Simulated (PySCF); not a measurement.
Species: Tc(CN)(CO)5, C₆NO₅Tc (singlet state).
Bonds: Tc1–C2, Tc1–C4, Tc1–C6, Tc1–C8, Tc1–C10, Tc1–C12, C2–N3, C4–O5, C6–O7, C8–O9, C10–O11, C12–O13.

Level of theory: PySCF, PBE0-D3(BJ)/def2-SVP geometry optimisation, gas phase, def2 core potentials past Kr.

(1) What internal coordinates does the optimisation give?

## Answers

(1) 
```tsv
bond	length (Å)
Tc1–C2	2.101
Tc1–C4	1.972
Tc1–C6 and 3 like bonds	1.996
C2–N3	1.163
C4–O5	1.141
C6–O7 and 3 like bonds	1.135
```

Bonds in one row agree within 0.01 Å and their mean is given. A selection of angles:
```tsv
angle	degrees
C2–Tc1–C4	179.8
C2–Tc1–C6	86.8
C2–Tc1–C10	86.5
C4–Tc1–C6	93.4
C6–Tc1–C8	173.3
C6–Tc1–C10	89.9
Tc1–C2–N3	179.6
Tc1–C4–O5	179.8
Tc1–C6–O7	178.3
```

Tc1 (technetium bonded to 6 C) is octahedral (the three widest angles are 179.8°, 173.3° and 173.0°, the others run from 86.5° to 93.6°). The 6 C–Tc bonds span 1.972 Å (Tc1–C4) to 2.101 Å (Tc1–C2), a spread of 0.129 Å.

Point group: C4v (tolerance 0.08 Å). No PBE0-D3(BJ)/def2-SVP frequencies stand behind this structure, so it isn't proved a minimum.

Time and hardware: the PBE0-D3(BJ)/def2-SVP geometry optimisation behind this (13 atoms in its input) took 3.5 min on one thread of Intel Xeon Platinum 8488C, with a peak memory of 1.2 GiB. The host was shared with other jobs.
